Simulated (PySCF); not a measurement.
EPR parameters of C6H6ClO2

Species: C6H6ClO2 (doublet state).
Structure used (GFN2-xTB), in Å, numbered top down from 1:
```xyz
15
C6H6ClO2 angstrom
O     -0.8867   -1.4381   -1.9688
C     -1.5707   -0.5167   -1.6347
O     -1.5898    0.0629   -0.4476
C     -0.6812   -0.4516    0.5210
C     -0.7338    0.2443    1.8665
C      0.5696    0.6739    1.7372
C      0.7450    0.1003    0.4700
C      1.7252    0.1437   -0.5963
Cl     1.3507    1.5709   -1.7045
H     -2.3079   -0.0153   -2.2830
H     -0.7457   -1.5451    0.5334
H     -1.5173    0.3567    2.5854
H      1.2302    1.2219    2.3834
H      1.6722   -0.7273   -1.2477
H      2.7357    0.3275   -0.2361
```

The hyperfine couplings belong to this conformer and change with its torsions.

Identity: `O=CO[C@@H]1C=C[C]1CCl` [radical].

Method: PySCF 2.14.0, UKS B3LYP, pcH-1 on C Cl H O, non-relativistic, mean-field spin-orbit, GIAO. Geometry: GFN2-xTB, one conformer, isolated molecule. The geometry wasn't refined by DFT: couplings that depend on bond lengths, twists or pyramidal angles can differ widely from those at the functional's own minimum. The SCF solution wasn't tested for stability. ⟨S²⟩ is 0.775 where a pure state has 0.75.

* g1, g2, g3: 2.00144, 2.00227, 2.00385
* g_iso: 2.00252
* Form of g: rhombic: the two nearest values differ by 35 % of g3 − g1
* ⟨S²⟩: 0.7755 (exact 0.7500)
* HOMO–LUMO gap, α and β orbitals: 5.00, 5.25 eV
* Total energy: -842.82240 Eh

Isotropic coupling and dipolar principal values T1 to T3, in MHz; ρ(0) is the spin density at the nucleus:

```
atom  isotope  a_iso  of which spin–orbit     T1     T2     T3  Mulliken spin population  ρ(0) (bohr⁻³)
  O1      17O   -0.1                  0.0   -0.8    0.3    0.5                      0.00         0.0001
  C2      13C    0.8                  0.0   -0.5   -0.5    1.0                      0.00         0.0007
  O3      17O   -3.4                  0.0   -1.7    0.0    1.6                      0.01         0.0056
  C4      13C  -30.0                  0.0   -2.2    0.2    2.0                     -0.07        -0.0266
  C5      13C   60.3                 -0.1  -48.8  -46.6   95.4                      0.62         0.0537
  C6      13C  -45.6                  0.0  -27.4   12.8   14.6                     -0.25        -0.0406
  C7      13C   67.5                  0.0  -54.4  -52.5  106.9                      0.65         0.0601
  C8      13C   -7.5                 -0.1   -2.7   -0.2    3.0                     -0.04        -0.0066
 Cl9     35Cl   37.8                  0.7  -20.7  -19.7   40.3                      0.09         0.0846
 H10       1H    0.9                  0.0   -1.0   -0.8    1.8                      0.00         0.0002
 H11       1H   11.9                  0.0   -5.1   -0.6    5.7                      0.00         0.0027
 H12       1H  -41.8                  0.0  -24.1   -0.4   24.5                     -0.02        -0.0094
 H13       1H    9.9                  0.0   -4.0   -0.3    4.3                      0.01         0.0022
 H14       1H   18.0                  0.0   -4.4   -2.2    6.6                      0.01         0.0040
 H15       1H   13.7                  0.0   -4.3   -2.2    6.5                      0.01         0.0031
```

The largest Mulliken spin populations are on C7 (+0.65), C5 (+0.62), C6 (-0.25) and Cl9 (+0.09). The angles at C7 add up to 359.3°, so it is planar.

Axes: g1 points within 8° of the C6–H13 bond.

Under fast tumbling the dipolar parts average out, and these isotropic splittings remain (the largest six): 1 × 1H (H12, I = 1/2, 2 lines) with 1.49 mT, 1 × 35Cl (Cl9, I = 3/2, 4 lines) with 1.35 mT, 1 × 1H (H14, I = 1/2, 2 lines) with 0.64 mT, 1 × 1H (H15, I = 1/2, 2 lines) with 0.49 mT, 1 × 1H (H11, I = 1/2, 2 lines) with 0.43 mT and 1 × 1H (H13, I = 1/2, 2 lines) with 0.35 mT.

Main isotope only: 35Cl (natural samples also hold 24 % 37Cl, magnetic too, which adds its own pattern).

The 13C coupling of C7 (67.5 MHz) shows only in satellite lines or after enrichment, since that isotope makes up about 1.07 % of natural carbon.

The spin density at the nucleus, in bohr⁻³, is negative for C6 (-0.0406), C4 (-0.0266) and H12 (-0.0094), for instance. A restricted open-shell determinant has no negative spin density anywhere; here it arises because α and β orbitals differ (spin polarisation).

Time: 1.7 min of wall time (grids of density and orbitals included); peak memory 1.0 GiB. Hardware: one thread, Arm Neoverse V2 (aarch64), shared host with 96 logical CPUs at a one-minute load of 37.
